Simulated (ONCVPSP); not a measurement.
Cutoff test, K, ONCV

K (Z = 19), optimised norm-conserving Vanderbilt (ONCV), made with ONCVPSP 4.0.1 (PBE, scalar-relativistic). Core [Ne], reference 3s2 3p6 4s1. Waves: 3s+4s: rc 1.65 bohr, ncon 5, nbas 8, qcut 8.4 1/bohr, 2 projectors; 3p: rc 1.45 bohr, ncon 4, nbas 7, qcut 5.5 1/bohr, 2 projectors, debl 1.2 Ha; d scattering state at 0.44 Ha: rc 1.45 bohr, ncon 3, nbas 7, qcut 6.8 1/bohr, 2 projectors, debl 2.7 Ha. Local part: polynomial inside 1.00 bohr (lpopt 5, dvloc0 6 Ha). Core correction: none.

Q: For each optimised wave give the share of its norm inside rc, the residual kinetic energy above qcut (Ha) and the cutoffs (Ha) for errors of 10, 1, 0.1 and 0.01 mHa per electron.

A:

```tsv
wave	norm inside rc	residual KE	10 mHa	1 mHa	0.1 mHa	0.01 mHa
3s	0.808	1.7e-06	17.8	23.8	28.6	32.4
4s	0.023	1.7e-07	8.5	17.2	23.5	28.6
3p	0.575	1.4e-04	8.4	11.2	23.4	66.0
p projector 2	0.119	6.2e-05	7.9	10.8	14.1	37.6
d projector 1	0.159	8.9e-04	16.9	22.9	84.5	152.5
d projector 2	0.115	1.6e-02	24.4	62.0	114.6	159.8
```

The occupied waves need 24 Ha and 29 Ha for 1 and 0.1 mHa. The cutoffs count occupied waves only; projector 2 of the d channel, the hardest unoccupied one, needs 62 Ha at the loose tolerance.

The ONCVPSP run behind this took 3.4 s (wall time) on one thread (processor not recorded).
